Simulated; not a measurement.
Species: neutral molybdenum. Configuration: [Kr] 4d5 5s1. Method: Dirac Kohn-Sham, LDA (Slater exchange, Perdew-Wang correlation), spin-unpolarised, spherical densities, point nucleus; open shells fill j = l - 1/2 first; computed with a radial shooting solver on a logarithmic mesh with Libxc functionals.

Spin-orbit splittings of the eigenvalues, e(l+1/2) - e(l-1/2), with zeta = 2 splitting/(2l+1) and mean radii in bohr:

shell  occ.  splitting (eV)  zeta (eV)  <r> j=l-1/2  <r> j=l+1/2
2p        6           106.4      70.92       0.1308       0.1354
3p        6           17.53      11.69       0.4239       0.4345
3d       10           3.323      1.329       0.4135       0.4170
4p        6           2.525      1.683        1.216        1.248
4d        5          0.2041    0.08164        1.991        2.024

The calculation behind this took 0.12 s of wall time on one thread (processor not recorded).
